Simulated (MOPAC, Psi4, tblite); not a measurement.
Two rigid molecules brought together: C3H6O ··· H3B (SMILES CC(C)=O and B). Monomers: optimised at B3LYP-D3(BJ) (def2-TZVP), held rigid. Orientation: lowest of the rigid-body minima from ten starts at GFN2-xTB (searched outside a hard wall at short contacts). Only R, the distance of the centres of mass, is varied, so the lowest point isn't the relaxed dimer. The shortest distances reach bonding range, where SAPT0 and rigid monomers are unreliable.

Levels of theory: PM6, restricted, heats of formation (MOPAC); AM1, restricted, heats of formation (MOPAC); GFN2-xTB (tblite); SAPT0/jun-cc-pVDZ, frozen core (Psi4).

Interaction energies in kJ/mol; the last columns give the difference from SAPT0:

| R / Å | PM6 | AM1 | GFN2-xTB | SAPT0/jun-cc-pVDZ | PM6 − SAPT0/jun-cc-pVDZ | AM1 − SAPT0/jun-cc-pVDZ | GFN2-xTB − SAPT0/jun-cc-pVDZ |
|---|---|---|---|---|---|---|---|
| 2.29 | 105.76 | 210.85 | 159.56 | 183.17 | -77.40 | 27.68 | -23.61 |
| 2.50 | -52.94 | 29.61 | 13.05 | 30.28 | -83.22 | -0.67 | -17.23 |
| 2.70 | -85.81 | -36.35 | -30.98 | -17.88 | -67.93 | -18.47 | -13.10 |
| 2.89 | -75.34 | -51.39 | -39.32 | -30.77 | -44.57 | -20.62 | -8.54 |
| 3.09 | -52.95 | -37.35 | -34.66 | -32.12 | -20.83 | -5.23 | -2.54 |
| 3.27 | -34.56 | -19.73 | -26.91 | -29.60 | -4.96 | 9.87 | 2.69 |
| 3.62 | -13.49 | -3.52 | -14.05 | -22.49 | 9.00 | 18.97 | 8.44 |
| 3.92 | -7.08 | -1.34 | -8.30 | -16.78 | 9.69 | 15.44 | 8.48 |
| 4.38 | -4.15 | -1.63 | -4.79 | -10.19 | 6.04 | 8.56 | 5.40 |
| 5.08 | -2.20 | -1.63 | -2.72 | -4.83 | 2.63 | 3.20 | 2.12 |
| 6.10 | -0.98 | -0.91 | -1.22 | -1.91 | 0.93 | 1.01 | 0.69 |
| 7.41 | -0.42 | -0.41 | -0.49 | -0.75 | 0.32 | 0.34 | 0.26 |

PM6 is furthest from SAPT0/jun-cc-pVDZ at 2.50 (-83.22 kJ/mol, below); its mean absolute difference over the points is 27.29 kJ/mol.

AM1 is furthest from SAPT0/jun-cc-pVDZ at 2.29 (27.68 kJ/mol, above); its mean absolute difference over the points is 10.84 kJ/mol.

GFN2-xTB is furthest from SAPT0/jun-cc-pVDZ at 2.29 (-23.61 kJ/mol, below); its mean absolute difference over the points is 7.76 kJ/mol.
